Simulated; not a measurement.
Results of a calculation; reference values are marked as such.
Sc, 21 electrons, occupied as [Ar] 3d2 4s1 (not the ground configuration).

Code: a radial shooting solver on a logarithmic mesh with Libxc functionals. Model: non-relativistic Kohn-Sham, exchange-only LDA, spin-polarised, spherical densities, point nucleus; open shells are filled with parallel spins first.

Energy parts (hartree):
total: -756.99743
kinetic: 756.99743
electron-nucleus: -1798.68217
Hartree: 320.03805
exchange: -35.35074

Orbitals (lengths in bohr, moments of r in powers of bohr; <r^-3> diverges for s and p1/2):
\begin{tabular}{lrrrrrr}
orbital & occ. & eigenvalue (hartree) & <1/r> & <r^2> & <r^4> & <r^-3> \\ \hline
1s up & 1 & -159.9950 & 20.49 & 0.007301 & 0.0001365 & - \\
1s down & 1 & -159.9948 & 20.49 & 0.007301 & 0.0001365 & - \\
2s up & 1 & -17.02855 & 4.235 & 0.1427 & 0.03595 & - \\
2s down & 1 & -17.01454 & 4.238 & 0.1425 & 0.03584 & - \\
2p up & 3 & -14.06076 & 4.176 & 0.1182 & 0.02890 & 217.9 \\
2p down & 3 & -14.04995 & 4.179 & 0.1180 & 0.02879 & 218.1 \\
3s up & 1 & -1.85632 & 1.285 & 1.383 & 3.157 & - \\
3s down & 1 & -1.80530 & 1.289 & 1.371 & 3.080 & - \\
3p up & 3 & -1.10785 & 1.155 & 1.685 & 5.143 & 23.73 \\
3p down & 3 & -1.05381 & 1.163 & 1.651 & 4.862 & 24.02 \\
3d up & 2 & -0.04873 & 0.6390 & 8.668 & 262.7 & 1.007 \\
4s up & 1 & -0.13389 & 0.3323 & 17.53 & 513.3 & - \\
4s down & 0 & -0.02385 & 0.2906 & 28.99 & 2109 & - \\
\end{tabular}

The highest occupied level is 3d up at -1.326 eV. Virial ratio -V/T = 2.00000. The electron density at the nucleus is 6150 e/bohr^3. The spin density at the nucleus is 1.760 e/bohr^3 (1s 0.024, 2s -0.280, 3s -0.164, 4s 2.180), a Fermi contact field of 92.3 T. The density falls to 0.001 e/bohr^3 at r = 4.81 bohr.

Run time: the run behind this took 0.17 s (wall time) on one thread (processor not recorded).
